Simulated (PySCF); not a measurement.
Bonding in `O=C(O)CC(=C=S)S[SiH3]`

Compound: C4H6O2S2Si.
Numbering: `[O:1]=[C:2]([OH:3])[CH2:4][C:5](=[C:6]=[S:7])[S:8][SiH3:9]` (hydrogens: H10 on O3; H11, H12 on C4; H13, H14, H15 on Si9)

Geometry (GFN2-xTB, Å), atoms numbered from 1 in this order:
```xyz
15
C4H6O2S2Si angstrom
O      0.864   -1.215   -0.393
C      1.366   -0.589    0.505
O      2.567   -0.884    0.999
C      0.743    0.596    1.205
C     -0.355    1.191    0.382
C     -0.292    2.206   -0.425
S     -0.350    3.416   -1.407
S     -1.973    0.417    0.430
Si    -1.807   -1.075   -1.149
H      2.950   -1.654    0.548
H      0.328    0.242    2.153
H      1.523    1.328    1.422
H     -0.971   -0.493   -2.179
H     -3.204   -1.150   -1.569
H     -1.396   -2.329   -0.545
```

Bond orders from the PBE0/pcSseg-1 density (PySCF). Geometry: GFN2-xTB, one conformer, isolated molecule.

Question: Where do the orders between heavy atoms depart from those drawn in the SMILES?

Answer: The largest departure is 0.411, at C5–C6 (drawn double, 1.589). Drawn single, order above 1.12: C2–O3 (1.159) and C5–S8 (1.123). Drawn single, order below 0.88: S8–Si9 (0.856). Drawn double or triple, more than 0.30 short of the drawn order: C5–C6 (1.589).

Question: Give the Mayer order of every bond, beside its length.

Answer: 
```tsv
bond	drawn as	length (Å)	Mayer order
O1–C2	double	1.204	1.901
C2–O3	single	1.332	1.159
C2–C4	single	1.511	0.959
C4–C5	single	1.496	1.042
C5–C6	double	1.299	1.589
C6–S7	double	1.559	1.964
C5–S8	single	1.794	1.123
S8–Si9	single	2.178	0.856
O3–H10	single	0.971	0.920
C4–H11	single	1.094	0.906
C4–H12	single	1.091	0.932
Si9–H13	single	1.449	0.945
Si9–H14	single	1.460	0.915
Si9–H15	single	1.451	0.925
```

Bonds between the same two heavy elements. C–O: lowest C2–O3 (1.159, 1.332 Å), highest O1–C2 (1.901, 1.204 Å). C–C: lowest C2–C4 (0.959, 1.511 Å), highest C5–C6 (1.589, 1.299 Å). C–S: lowest C5–S8 (1.123, 1.794 Å), highest C6–S7 (1.964, 1.559 Å).

Question: Sum the orders of all bonds at each heavy atom with more than one neighbour and set the sums beside the valence in the SMILES.

Answer: C2 4.019 (drawn 4), O3 2.079 (drawn 2), C4 3.839 (drawn 4), C5 3.754 (drawn 4), C6 3.553 (drawn 4), S8 1.979 (drawn 2), Si9 3.641 (drawn 4). Orders between atoms that aren't bonded are not in these sums.

The Mayer order sums products of elements of PS (density times overlap matrix) between the two atoms' basis functions, so it depends on the basis set.

Time and hardware: the PBE0/pcSseg-1 NMR shielding run behind this (15 atoms in its input) took 41 s of wall time on one thread of Arm Neoverse V2, with a peak memory of 0.92 GiB. The host was shared with other jobs, which can slow a run.
